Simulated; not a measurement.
All-electron atom: Mt in [Rn] 5f14 6d5.5 7s2 7p1.5 (fractional occupations, a model configuration). Method: scalar-relativistic Kohn-Sham, LDA (Slater exchange, Perdew-Wang correlation), spin-unpolarised, spherical densities, finite nucleus; Fermi nuclear charge, rms radius 6.02 fm (estimated from 0.836 A^(1/3) + 0.57 fm); computed with a radial shooting solver on a logarithmic mesh with Libxc functionals. Some entries of the table are withheld. Estimate them.

orbital  occ.  eigenvalue (hartree)  <1/r> (bohr^-1)  <r> (bohr)
1s          2             -6554.175            174.3     0.01034
2s          2             -1316.501            41.18     0.04338
2p          6             -1008.958            30.21     0.04307
3s          2             -350.0874              (1)      0.1129
3p          6             -267.6841            11.80      0.1217
3d         10             -214.5554            10.68      0.1120
4s          2             -98.35194            6.476      0.2411
4p          6             -71.64959            5.343      0.2685
4d         10             -51.43058            4.791      0.2772
4f         14             -32.20870            4.439      0.2640
5s          2             -24.80901            3.060         (2)
5p          6             -15.97032            2.525      0.5507
5d         10              -8.71039            2.147      0.6251
6s          2              -4.34665            1.360      0.9974
6p          6              -2.07679            1.047       1.251
5f         14              -2.05860            1.681      0.7747
7s          2              -0.42244           0.5002       2.539
6d        5.5              -0.38775           0.6924         (3)
7p        1.5              -0.10494           0.3095       4.049

Answer. 
(1) 3s <1/r> (bohr^-1): 14.78
(2) 5s <r> (bohr): 0.4783
(3) 6d <r> (bohr): 1.863

The calculation behind this took 0.26 s of wall time on one thread (processor not recorded).
